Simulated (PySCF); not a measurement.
## TDDFT excited states: C3H12AsCuSi

Compound: Cu(AsMe3)(SiH3), C₃H₁₂AsCuSi (singlet state).
Structure used (PBE0-D3(BJ)/def2-SVP), in Å, numbered top down from 1:
```xyz
18
C3H12AsCuSi angstrom
Cu     0.018    0.004   -1.741
As    -0.010   -0.006    0.608
C      1.324   -1.105    1.498
C      0.261    1.700    1.499
C     -1.639   -0.625    1.468
H      1.211   -1.048    2.591
H      2.327   -0.759    1.214
H      1.211   -2.148    1.171
H      1.229    2.118    1.190
H     -0.530    2.399    1.195
H      0.246    1.579    2.592
H     -2.474    0.023    1.168
H     -1.858   -1.649    1.137
H     -1.534   -0.606    2.563
Si     0.038    0.028   -4.040
H      1.344    0.455   -4.668
H     -0.973    0.957   -4.669
H     -0.249   -1.300   -4.699
```

Method used: PySCF, TDDFT CAM-B3LYP/def2-SVPD, vertical, gas phase, core orbitals frozen in the response. Relativistic effects, spin–orbit coupling among them, are left out although an element past zinc is present.

| state | E (eV) | ν̃ (cm⁻¹) | f | \|μ\| (D) | main configurations (H = HOMO, L = LUMO) |
| --- | --- | --- | --- | --- | --- |
| S1 | 4.38 | 35320 | 0.037 | 1.50 | H→L/L+1 (≥92%) |
| S2 | 4.38 | 35330 | 0.037 | 1.50 | H→L/L+1 (≥92%) |
| S3 | 5.21 | 41990 | 0.0000 | 0.04 | H-5→L/L+1 (≥43%), H-4→L/L+1 (≥41%) |
| S4 | 5.21 | 41990 | 0.0001 | 0.08 | H-4→L/L+1 (≥44%), H-5→L/L+1 (≥40%) |
| S5 | 5.21 | 42010 | 0.0074 | 0.61 | H-1→L/L+1 (≥65%), H-4→L/L+1 (≥12%) |
| S6 | 5.21 | 42020 | 0.0075 | 0.61 | H-1→L/L+1 (≥65%), H-5→L/L+1 (≥14%) |
| S7 | 5.25 | 42330 | 0.040 | 1.42 | H→L+2 (45%), H→L+3 (26%) |
| S8 | 5.36 | 43210 | 0.0024 | 0.34 | H-3/H-2→L/L+1 (≥66%), H-6→L/L+1 (≥10%) |
| S9 | 5.36 | 43210 | 0.0025 | 0.35 | H-3/H-2→L/L+1 (≥69%), H-6→L/L+1 (≥13%) |
| S10 | 5.36 | 43230 | 0.0002 | 0.11 | H-3/H-2→L/L+1 (≥56%), H-7→L/L+1 (≥11%) |
| S11 | 5.47 | 44120 | 0.029 | 1.18 | H-1→L/L+1 (≥21%), H-4→L/L+1 (≥17%), H-5→L/L+1 (≥17%) |
| S12 | 5.47 | 44120 | 0.029 | 1.18 | H-1→L/L+1 (≥21%), H-4→L/L+1 (≥17%), H-5→L/L+1 (≥17%) |
| S13 | 5.82 | 46980 | 0.292 | 3.64 | H-3/H-2→L/L+1 (≥41%), H→L+2 (30%) |
| S14 | 6.20 | 50020 | 0.272 | 3.40 | H→L+3 (56%), H→L+2 (23%) |

Triplets (Tamm–Dancoff): T1 3.76 eV, H→L/L+1 (≥86%); T2 3.76 eV, H→L/L+1 (≥86%); T3 4.85 eV, H-1→L/L+1 (≥81%); T4 4.85 eV, H-1→L/L+1 (≥80%).

The lowest singlet level (S1/S2) comes at 283 nm (423 kJ/mol) in the ultraviolet; it is of moderate strength. The strongest level in the table is S13 at 5.82 eV (213 nm, f = 0.292). S1/S2, S3/S4/S5/S6, S8/S9/S10 and S11/S12 lie within about 0.01 eV of each other in each set. For S1 the Löwdin share of copper is 30% in HOMO and 45% in LUMO. The listed states span 1.82 eV, and the widest gap between neighbours is 0.83 eV (S2 to S3). Of the 14 states listed, 7 reach f = 0.01 and 3 stay under 0.0005. Weighted by f, the mean energy of these states is 5.74 eV. Orbitals of the list HOMO-3 to LUMO+2 that lie within 0.01 eV of each other are written together with a slash and their weights summed (≥ marks a lower bound); for degenerate orbitals outside that list single weights are arbitrary. Singlets were solved by full linear response, triplets in the Tamm–Dancoff approximation. The highest level found (6.53 eV, f 0.050 so far) is left out, since the window may have cut off a degenerate partner.

Run time: the TDDFT CAM-B3LYP/def2-SVPD run behind this (18 atoms in its input) took 5.1 min of wall time on one thread of Intel Xeon at 2.5 GHz, with a peak memory of 1.6 GiB. The host was shared, so the time is rough.
